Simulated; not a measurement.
Reaction (ligand exchange at the Si–O bond): `OB(O[SiH3])O[SiH3]` + `C[Si](O)(O)Br` → `C[Si](O)(Br)O[SiH3]` + `OB(O)O[SiH3]`

Computed with an electronic-structure code on PBE0-D4/def2-TZVP structures; ΔE is electronic, products minus reactants. CBS: MP2 limit from def2 TZ/QZ plus the TZ coupled-cluster correction, frozen cores. DFT in def2-TZVPP. B3LYP here is the variant with VWN-RPA as its local correlation; programs differ in this. For Br outer-core shells are correlated without core-valence functions, which leaves a few kJ/mol of doubt a bond. Scalar relativity is left out up to krypton. Each species was taken in one conformer, which may not be the lowest.

| level | ΔE (kJ/mol) | difference from CCSD(T)/CBS |
| --- | --- | --- |
| PBE-D4 | -25.1 | 4.6 |
| r2SCAN-D4 | -26.9 | 2.8 |
| PBE0-D4 | -26.8 | 2.9 |
| B3LYP-D4 | -26.9 | 2.8 |
| ωB97X-V | -28.0 | 1.7 |
| ωB97M-V | -27.6 | 2.1 |
| PBE | -25.6 | 4.1 |
| r2SCAN | -27.0 | 2.7 |
| PBE0 | -27.1 | 2.6 |
| HF/def2-TZVPP | -32.2 | -2.5 |
| SCS-MP2/def2-TZVPP | -31.5 | -1.8 |
| CCSD/def2-TZVPP | -31.0 | -1.3 |
| CCSD(T)/def2-TZVPP | -30.5 | -0.8 |
| MP2/def2-QZVPP | -30.9 | -1.2 |
| SCS-MP2/def2-QZVPP | -31.2 | -1.5 |
| CCSD/CBS(def2) | -30.2 | -0.5 |
| CCSD(T)/CBS | -29.7 | 0 |

Largest T1 diagnostic among the species: 0.012.

CCSD(T)/CBS has its own doubt, a few kJ/mol and more with outer-core shells, so smaller differences from it don't rank the levels.

Wall-clock times of runs on species here: PBE0-D4/def2-TZVP vibrational analysis (2 runs), 87 s to 1.9 min each. They ran on 2 to 4 threads of AMD EPYC 7R13 or Arm Neoverse V1, plus one NVIDIA H100 GPU for one of the runs. Shared hosts and GPUs; development build.
